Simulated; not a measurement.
Spin states of IrH3, started trigonal planar. Each multiplicity (1, 5) was relaxed separately, from its own r2SCANh/def2-TZVP with def2 ECPs geometry; that of the singlet:

```xyz
4

Ir     0.0088     0.0237     0.6590
H      1.2492    -0.0154    -0.2363
H     -0.6229     1.0797    -0.2505
H     -0.6352    -1.0880    -0.1723
```

Charge 0. Energies are electronic, without zero-point terms. Runs at multiplicity 3 are not shown (unconverged, doubtful or too high), so this orders the listed states alone. The multiplicity alone is fixed; the spatial state is the one that the search reached.

Results with CCSD(T)/def2-TZVP with def2 ECPs (restricted for the singlet, unrestricted otherwise):

| state | ΔE (kcal/mol) | <S²> of the reference | point group | bonding | Hessian |
|---|---|---|---|---|---|
| singlet | 0.0 | 0.00 | C3v | same bonds, pyramidal, angles summing to 269° | minimum |
| quintet | 80.3 | 6.01 | C2v | same bonds, trigonal planar | minimum |

- singlet: distances Ir1–H2 1.536 Å, Ir1–H3 1.536 Å, Ir1–H4 1.536 Å; angles at Ir1 90, 90, 90°.
- quintet: distances Ir1–H2 1.666 Å, Ir1–H3 1.667 Å, Ir1–H4 1.637 Å; angles at Ir1 114, 123, 123°.

Frozen orbitals beyond the core potentials: 0. Spin–orbit coupling is left out, which matters for heavy atoms.
